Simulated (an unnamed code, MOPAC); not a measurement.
Complex: CH4O (SMILES CO) (first 6 atoms) with CH6Si (SMILES C[SiH3]); geometry from B3LYP-D3(BJ)/def2-TZVP.
(charge 0, multiplicity 1):
```xyz
14

C      0.3369    -0.2705    -0.2764
O      0.5299     0.7842     0.6579
H     -0.2144    -1.1086     0.1618
H      1.3268    -0.6210    -0.5648
H     -0.1859     0.0709    -1.1759
H     -0.3309     1.1081     0.9428
C      1.3122     0.3526     3.9911
Si    -0.4075    -0.2995     3.6488
H      1.7805     0.6588     3.0553
H      1.9320    -0.4151     4.4582
H      1.2776     1.2126     4.6625
H     -1.2608     0.7430     3.0184
H     -1.0814    -0.7126     4.9058
H     -0.3761    -1.4728     2.7430
```

Interaction energies are E(AB) − E(A) − E(B) at the monomers' geometry in the complex; basis-set methods are counterpoise corrected.

Correlated levels freeze the cores. CBS: X⁻³ extrapolation of the correlation energy, Hartree–Fock from the larger set. The state reached by PM6 isn't checked.

Codes used: unnamed code; MOPAC for PM6 (differences of heats of formation). Values without a source in brackets are computed.

Question: What is the computed interaction energy (CCSD(T)/aug-cc-pV(D+d)Z)?

Answer: -98 meV

Question: Give the interaction energy at the level MP2/CBS(aug-cc-pV(D+d)Z, aug-cc-pV(T+d)Z) + ΔCCSD(T)/aug-cc-pV(D+d)Z.

Answer: -119 meV

Question: Give the interaction energy at the level PM6.

Answer: -32 meV
